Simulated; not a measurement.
No, 102 electrons, occupied as [Rn] 5f14 7s1 7p1 (not the ground configuration). All-electron calculation, scalar-relativistic Kohn-Sham, BLYP, spin-polarised, spherical densities, finite nucleus; open shells are filled with parallel spins first (spin-orbit coupling, left out, can overturn this in heavy ions); Fermi nuclear charge, rms radius 5.9 fm (estimated from 0.836 A^(1/3) + 0.57 fm). Program: a radial shooting solver on a logarithmic mesh with Libxc functionals.

Normalised radial functions P(r) = r R(r), r in bohr:

```
   r/bohr * 5f up, o 7s up (the largest magnitude, 1.06, reaches the edge; | marks zero, & curves that meet)
 0.000689                             *o
0.0008151                             *o
0.0009642                             *o
 0.001141                             *o
 0.001349                             *o
 0.001596                             *o
 0.001873                             *o
 0.002216                             *o
 0.002621                             *o
   0.0031                             *o
 0.003668                             *o
 0.004339                             *o
 0.005132                             *o
 0.006071                             *o
 0.007182                             *o
 0.008496                             *o
  0.01005                             &
  0.01189                             &
  0.01406                             &
  0.01664                            o*
  0.01968                            o*
  0.02328                            o*
  0.02732                           o *
  0.03232                           o *
  0.03823                            o|*
  0.04522                            o|*
  0.05349                             o *
  0.06328                             |o *
  0.07485                             | o *
  0.08855                             | o   *
   0.1047                             | o     *
   0.1239                             |o        *
   0.1466                            o|           *
   0.1734                           o |             *
   0.2051                          o  |             *
   0.2426                          o  |            *
    0.287                            o|        *
   0.3395                             | &
   0.3984                        *    |   o
   0.4713               *             |   o
   0.5575        *                    | o
   0.6595    *                       o|
   0.7802  *                     o    |
   0.9229   *                  o      |
    1.092      *                o     |
    1.291          *               o  |
    1.528               *             | o
    1.807                  *          |      o
    2.138                      *      |          o
    2.529                        *    |             o
    2.992                          *  |              o
    3.539                           * |              o
    4.186                            *|           o
    4.952                            *|        o
    5.811                             *     o
    6.874                             *   o
    8.132                             * o
    9.619                             *o
    11.38                             &
    13.46                             &
    15.92                             &
    18.84                             &
```

5f up: eigenvalue -7.527 eV, 1 radial node at r = 0.356 bohr, <r> = 1.06 bohr, 90 % of the charge inside 1.71 bohr. 7s up: eigenvalue -5.568 eV, 6 radial nodes at r = 0.0126, 0.0532, 0.137, 0.298, 0.622, 1.45 bohr, <r> = 3.60 bohr, 90 % of the charge inside 5.31 bohr.

Time and hardware: the calculation behind this took 0.4 s on one thread (processor not recorded).
